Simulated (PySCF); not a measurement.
**What settings do to a single point of [Pb(OH)3]−**

The sound run of [Pb(OH)3]− (singlet) uses PySCF 2.14.0, RKS TPSS, Pb def2-SVP with ECP60, O def2-SVP, H def2-SVP; non-relativistic Hamiltonian with scalar-relativistic core potentials where named; density fitting; no spin-orbit coupling, grid (50, 194), threshold 1e-8 Eh and 55 cycles, at the relaxed geometry:

```xyz
7

Pb    0.4788   -1.4212    0.0162
O    -0.7003   -0.0040    1.2473
H     0.0654    0.5925    1.3997
O    -0.0100   -0.1390   -1.7262
H    -0.5380    0.4904   -1.1875
O     2.2175   -0.0867    0.3471
H     1.9985    0.4799   -0.4255
```

There Pb1 has a Mulliken charge of 0.36 e and the dipole about the centre of mass is 3.28 D. Each run below changes one thing and starts from free metal ions and neutral atoms unless it says otherwise; with 55 cycles, smearing, a level shift and second-order steps follow where DIIS fails, and their cycles count. Energy shifts count from the sound run.

| change | outcome | cycles | energy shift (eV) | largest force component (eV/Å) | charge on Pb1 (e) | dipole about the centre of mass (D) |
| --- | --- | --- | --- | --- | --- | --- |
| cycle limit 3 | not converged | 3 | – | – | – | – |
| all coordinates × 1.05 | converged | 13 | 0.35 | 2.16 | 0.36 | 4.05 |
| threshold 0.0001 | converged | 10 | 0.0000 | 0.01 | 0.36 | 3.29 |
| grid (40, 110) | converged | 12 | 0.0338 | 0.05 | 0.36 | 3.29 |

Question: How does the run with this change end: charge changed by +1, spin kept, limit 100 cycles?

Answer: outcome refused.

Forces carry noise of the integration grid, about 0.01 to 0.03 eV/Å.

No frequency check is given that shows the relaxed geometry to be a minimum.

Time and hardware: 6 of the runs behind this (PySCF; inputs of 7 atoms; 1 unconverged or failed) lasted 1 s to 3.4 min of wall time each (median 4.2 s), on 2 threads of Arm Neoverse V1. The hosts were shared with other jobs, which can slow a run.
